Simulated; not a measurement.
`OB(F)[SiH2]Br` + `BOC` → `BO[SiH2]Br` + `CB(O)F`  (redistribution)

Program: an electronic-structure code. Geometries: PBE0-D4/def2-TZVP. ΔE: electronic, gas phase. CCSD(T)/CBS adds triple-zeta CCSD(T) − MP2 to the extrapolated MP2 energy (def2 sets, frozen cores). DFT in def2-TZVPP. HSE06 is defined as in plane-wave codes. For Br outer-core shells are correlated without core-valence functions, which leaves a few kJ/mol of doubt a bond. Scalar relativity is left out up to krypton. One conformer a species, not always the lowest.

```tsv
level	ΔE (kcal/mol)	difference from CCSD(T)/CBS
PBE0-D4	-46.5	3.8
B2PLYP	-50.2	0.1
PBE	-43.5	6.8
revPBE	-43.4	6.9
PBE0	-46.6	3.7
r2SCAN0	-50.6	-0.3
HSE06	-46.6	3.7
BHLYP	-51.7	-1.4
RPA@PBE/def2-TZVPP	-47.2	3.1
HF/def2-SVP	-50.8	-0.5
MP2/def2-TZVPP	-52.6	-2.3
SCS-MP2/def2-TZVPP	-51.6	-1.3
CCSD/def2-TZVPP	-50.7	-0.4
MP2/def2-QZVPP	-53.0	-2.7
SCS-MP2/def2-QZVPP	-52.1	-1.8
CCSD/CBS(def2)	-51.3	-1.0
CCSD(T)/CBS	-50.3	0
```

Largest T1 diagnostic among the species: 0.014.

In def2-TZVPP, CCSD(T) changes the Hartree–Fock value by +4.7 kcal/mol (the triples alone add +1.0 kcal/mol) and MP2 changes it by +1.8 kcal/mol. From BLYP to BHLYP (50 % exact exchange), in def2-TZVPP and without D4, ΔE moves by −5.7 kcal/mol. At CCSD(T), def2-SVP lies +4.9 kcal/mol from the extrapolated value and def2-TZVPP +0.6 kcal/mol.

CCSD(T)/CBS has its own doubt, a few kJ/mol and more with outer-core shells, so smaller differences from it don't rank the levels.

Wall times of runs on species here (8 atoms): PBE0-D4/def2-TZVPP single point (4 runs), 1 to 3.5 s each; MP2/def2-QZVPP single point (4 runs), 5 to 23 s each; PBE0-D4/def2-TZVP relaxation (4 runs), 6 to 35 s each; PBE0-D4/def2-TZVP vibrational analysis (4 runs), 28 s to 2.6 min each. They ran on 2 to 4 threads of various Arm Neoverse and Intel Xeon processors (where recorded). Some hosts were shared with other jobs. The program was a development build.
